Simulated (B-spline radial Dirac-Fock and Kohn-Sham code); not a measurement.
## How the binding energies of Fm³⁺ add up

System: fermium as Fm³⁺, configuration [Rn] 5f10 7s1 (not the ground configuration); nuclear rms radius 5.8852 fm (A = 257).

The computed values come from a B-spline atomic structure program: Dirac-Fock ΔSCF + Breit + QED. Correlation energy is missing from these numbers. Energies are counted from the vacuum level. Subshells whose hole state is unreliable or did not converge are left out.

All terms are in eV, carry their sign (relaxation lowers the binding energy) and add up to the binding energy; ⟨r⟩ is the mean radius of the orbital in the initial state.

```csv
subshell,−ε (Koopmans),relaxation,Breit,self-energy,vacuum polarisation,binding energy,⟨r⟩ (bohr)
K,143070.4,-113.81,-645.25,-483.79,137.63,141965.2,0.012
L1,27844.0,-68.29,-83.85,-84.06,23.44,27631.2,0.049
L2,26909.1,-74.82,-139.09,-11.22,3.76,26687.7,0.040
L3,21057.3,-66.81,-68.80,-7.84,-0.66,20913.2,0.051
M1,7333.2,-39.54,-17.22,-19.75,5.57,7262.3,0.129
M2,6905.0,-41.39,-28.88,-3.18,1.00,6832.5,0.121
M3,5515.2,-36.96,-13.34,-2.16,-0.21,5462.6,0.141
M4,4854.4,-41.03,-12.35,1.15,-0.24,4801.9,0.121
M5,4589.2,-39.65,-8.20,0.50,-0.22,4541.6,0.127
N1,2033.5,-19.47,-4.17,-5.42,1.54,2006.0,0.279
N2,1833.9,-19.74,-7.11,-0.77,0.26,1806.5,0.276
N3,1452.3,-17.40,-2.79,-0.51,-0.07,1431.5,0.314
N4,1138.5,-17.88,-2.22,0.36,-0.08,1118.7,0.308
N5,1070.4,-17.23,-1.18,0.19,-0.07,1052.1,0.318
N6,656.8,-18.53,-0.21,0.34,-0.06,638.4,0.302
N7,638.2,-18.15,0.26,0.27,-0.06,620.5,0.307
O1,514.3,-8.38,-0.99,-1.43,0.41,503.9,0.571
O2,429.7,-8.03,-1.66,-0.16,0.06,419.9,0.589
O3,331.6,-6.66,-0.53,-0.09,-0.03,324.3,0.666
O4,205.3,-5.84,-0.31,0.11,-0.02,199.3,0.729
O5,190.3,-5.45,-0.08,0.07,-0.02,184.8,0.756
"O6,7",50.31,-3.30,0.13,0.07,-0.01,47.19,1.029
P2,78.91,-1.51,-0.28,-0.02,0.01,77.11,1.354
P3,60.70,-0.97,-0.07,0.00,-0.01,59.65,1.582
Q1,29.12,-0.08,-0.03,-0.05,0.01,28.98,2.941
```

For the deepest level, K (1s), the Breit terms make up -0.455 % of the binding energy, QED -0.244 % and orbital relaxation -0.080 %.

Spin-orbit splittings: 2p 5774.5 eV, 3p 1369.9 eV, 3d 260.3 eV, 4p 375.0 eV, 4d 66.60 eV, 4f 17.90 eV, 5p 95.62 eV, 5d 14.43 eV.
